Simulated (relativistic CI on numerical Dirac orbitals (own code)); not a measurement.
## Forbidden transitions in Fl38+

Calculated at this level of theory: Dirac-Coulomb-Breit CI, separate exchange-only KLI orbitals for each configuration, QED by a radiative potential, unscaled Slater integrals (own radial code, finite nucleus).

Configurations in the expansion (outside the closed core [Kr] 4d10 4f14): 5s2.5p6.5d8, 5s2.5p6.5d7.5f, 5s2.5p5.5d9, 5s2.5p6.5d7.5g, 5s2.5p6.5d7.6s, 5s2.5p5.5d8.5f, 5s.5p6.5d9, 5s2.5p6.5d6.5f.6s, 5s2.5p6.5d7.6p, 5s2.5p5.5d8.5g, 5s.5p6.5d8.5f, 5s2.5p6.5d6.6s.6p, 5s2.5p6.5d7.6d, 5s2.5p5.5d8.6s, 5s2.5p6.5d6.5g.6p, 5s2.5p6.5d6.6s2, 5s2.5p6.5d5.5f.6s2, 5s2.5p6.5d5.5g.6s2, 5s2.5p5.5d6.5f.6s2, 5p6.5d10, 5p5.5d10.5f, 5p6.5d9.6s, 5p5.5d10.6s, 5p5.5d9.5f.6s. Double excitations out of closed p, d and f shells are left out; levels of such configurations are missing from the list, as are those of other unlisted configurations, and high levels can miss mixing partners. These lack a partner that the ground configuration has and come out too high: 5s2.5p5.5d8.5g.

```
λ vac (Å)                      Lower                       Upper  Type   A (s⁻¹)  E lower (eV)  E upper (eV)
   46.029       5s2.5p6.5d8 3F_4 [1]   5s2.5p6.5d7.6s 3F_4 [105]    E2  1.53e+08         0.000       269.360
   46.539       5s2.5p6.5d8 3F_4 [1]    5s2.5p6.5d7.6s 5F_5 [95]    E2  3.89e+07         0.000       266.410
   46.548       5s2.5p6.5d8 1D_2 [2]   5s2.5p6.5d7.6s 3F_4 [105]    E2  5.07e+07         3.000       269.360
   47.306       5s2.5p6.5d8 3F_4 [1]   5s2.5p6.5d7.5f 5G°_6 [74]    M2  3.76e+04         0.000       262.090
   55.733       5s2.5p6.5d8 3F_4 [1]   5s2.5p6.5d7.5f 3H°_6 [27]    M2  1.24e+05         0.000       222.460
   55.918       5s2.5p6.5d8 1G_4 [7]  5s2.5p6.5d7.5f 3H°_6 [100]    M2  9.73e+04        46.466       268.193
   243.69  5s2.5p6.5d7.5f 3I°_7 [16]   5s2.5p6.5d7.5f 5I°_7 [87]    M1  2.72e+04       214.242       265.121
   250.96  5s2.5p6.5d7.5f 3H°_6 [15]   5s2.5p6.5d7.5f 3K°_7 [80]    M1  4.18e+04       213.762       263.165
   257.02       5s2.5p6.5d8 3P_1 [6]        5s2.5p6.5d8 3P_0 [9]    M1  1.64e+06        45.984        94.222
   257.92  5s2.5p6.5d7.5f 5G°_5 [12]   5s2.5p6.5d7.5f 1I°_6 [71]    M1  5.48e+04       211.673       259.744
   266.83       5s2.5p6.5d8 3F_4 [1]        5s2.5p6.5d8 1G_4 [7]    M1  2.35e+05         0.000        46.466
   268.04  5s2.5p6.5d7.5f 3I°_7 [31]  5s2.5p6.5d7.5f 3H°_6 [109]    M1  2.08e+05       224.749       271.004
   271.11  5s2.5p6.5d7.5f 3H°_6 [27]  5s2.5p6.5d7.5f 3H°_6 [100]    M1  1.63e+05       222.460       268.193
   271.47  5s2.5p6.5d7.5f 3H°_6 [27]   5s2.5p6.5d7.5f 3I°_7 [99]    M1  6.15e+04       222.460       268.131
   272.48  5s2.5p6.5d7.5f 3I°_7 [16]   5s2.5p6.5d7.5f 1I°_6 [71]    M1  8.17e+04       214.242       259.744
   274.94  5s2.5p6.5d7.5f 5I°_8 [30]   5s2.5p6.5d7.5f 3I°_7 [99]    M1  1.15e+05       223.036       268.131
   279.33  5s2.5p6.5d7.5f 5I°_8 [30]   5s2.5p6.5d7.5f 3L°_9 [96]    M1  4.34e+04       223.036       267.422
   280.98       5s2.5p6.5d8 3F_3 [4]        5s2.5p6.5d8 3F_2 [8]    M1  1.01e+06        41.508        85.633
   281.04  5s2.5p6.5d7.5f 3I°_7 [31]  5s2.5p6.5d7.5f 3I°_6 [104]    M1  3.44e+05       224.749       268.865
   285.79  5s2.5p6.5d7.5f 3I°_7 [31]   5s2.5p6.5d7.5f 3I°_7 [99]    M1  2.91e+05       224.749       268.131
   287.63  5s2.5p6.5d7.5f 5G°_5 [12]   5s2.5p6.5d7.5f 5I°_6 [55]    M1  4.38e+04       211.673       254.779
   288.44       5s2.5p6.5d8 1D_2 [2]        5s2.5p6.5d8 3P_1 [6]    M1  4.03e+05         3.000        45.984
   288.74  5s2.5p6.5d7.5f 5I°_8 [30]   5s2.5p6.5d7.5f 5I°_8 [91]    M1  4.61e+05       223.036       265.976
   289.03  5s2.5p6.5d7.5f 3I°_7 [16]   5s2.5p6.5d7.5f 3L°_8 [64]    M1  3.75e+04       214.242       257.139
   291.21  5s2.5p6.5d7.5f 3H°_6 [15]   5s2.5p6.5d7.5f 3K°_6 [61]    M1  2.90e+05       213.762       256.338
   294.53  5s2.5p6.5d7.5f 3I°_7 [16]   5s2.5p6.5d7.5f 3K°_6 [61]    M1  1.06e+05       214.242       256.338
   294.60  5s2.5p6.5d7.5f 5I°_8 [30]   5s2.5p6.5d7.5f 5I°_7 [87]    M1  6.03e+05       223.036       265.121
   296.18  5s2.5p6.5d7.5f 3I°_7 [16]   5s2.5p6.5d7.5f 3L°_7 [60]    M1  4.09e+05       214.242       256.103
   297.36       5s2.5p6.5d8 1D_2 [2]        5s2.5p6.5d8 3P_2 [5]    M1  4.96e+05         3.000        44.695
   298.70       5s2.5p6.5d8 3F_4 [1]        5s2.5p6.5d8 3F_3 [4]    M1  8.09e+05         0.000        41.508
   302.27  5s2.5p6.5d7.5f 3H°_6 [15]   5s2.5p6.5d7.5f 5I°_6 [55]    M1  1.42e+05       213.762       254.779
   302.86       5s2.5p6.5d8 3P_2 [5]        5s2.5p6.5d8 3F_2 [8]    M1  3.00e+05        44.695        85.633
   305.07  5s2.5p6.5d7.5f 3G°_5 [33]  5s2.5p6.5d7.5f 3H°_6 [100]    M1  7.26e+04       227.551       268.193
   305.86  5s2.5p6.5d7.5f 3I°_7 [16]   5s2.5p6.5d7.5f 5I°_6 [55]    M1  6.28e+05       214.242       254.779
   307.10  5s2.5p6.5d7.5f 3I°_7 [31]   5s2.5p6.5d7.5f 5I°_7 [87]    M1  8.28e+04       224.749       265.121
   308.96  5s2.5p6.5d7.5f 5I°_8 [30]   5s2.5p6.5d7.5f 3K°_7 [80]    M1  7.24e+04       223.036       263.165
   312.85  5s2.5p6.5d7.5f 3H°_6 [27]   5s2.5p6.5d7.5f 5G°_6 [74]    M1  2.21e+05       222.460       262.090
   321.97       5s2.5p6.5d8 1D_2 [2]        5s2.5p6.5d8 3F_3 [4]    M1  6.21e+04         3.000        41.508
   322.74  5s2.5p6.5d7.5f 3I°_7 [31]   5s2.5p6.5d7.5f 3K°_7 [80]    M1  6.70e+04       224.749       263.165
   330.79  5s2.5p6.5d7.5f 3H°_6 [36]  5s2.5p6.5d7.5f 3I°_6 [104]    M1  2.05e+05       231.384       268.865
   332.03  5s2.5p6.5d7.5f 3I°_7 [31]   5s2.5p6.5d7.5f 5G°_6 [74]    M1  2.35e+05       224.749       262.090
   351.49       5s2.5p6.5d8 1S_0 [3]        5s2.5p6.5d8 3P_1 [6]    M1  1.94e+05        10.709        45.984
   367.50  5s2.5p6.5d7.5f 3H°_6 [36]   5s2.5p6.5d7.5f 5I°_7 [87]    M1  6.66e+04       231.384       265.121
   372.48  5s2.5p6.5d7.5f 3H°_5 [25]   5s2.5p6.5d7.5f 5I°_6 [55]    M1  4.05e+04       221.492       254.779
   496.46  5s2.5p6.5d7.5f 3H°_5 [42]   5s2.5p6.5d7.5f 5G°_6 [74]    M1  1.08e+05       237.117       262.090
```

Terms are leading LS components. Brackets give the number of a level in order of energy, since labels repeat. The list gives strong lines, with weight on those to low levels, among the lowest 400 of 8544 levels, so that lines to higher ones, which can be the strongest, are missing. Levels whose partners in the same complex of configurations lie outside the list can be far off, and so can their lines. Rates are taken at the computed energies, electric ones in the length gauge.

At this charge energies of transitions that change n are usually good to better than 1 %, and those within a shell (Δn = 0) to a few per cent. Terms inside the open d or f shell come out 10 to 20 % too wide with unscaled integrals.

LS names give the leading component of a level, which can be under half, so a name can repeat, a term be missing and a line seem to break the LS rules.

Timing: the calculation behind this took 13 s on one thread of Arm Neoverse V2. The host was shared with other jobs, which can slow a run.
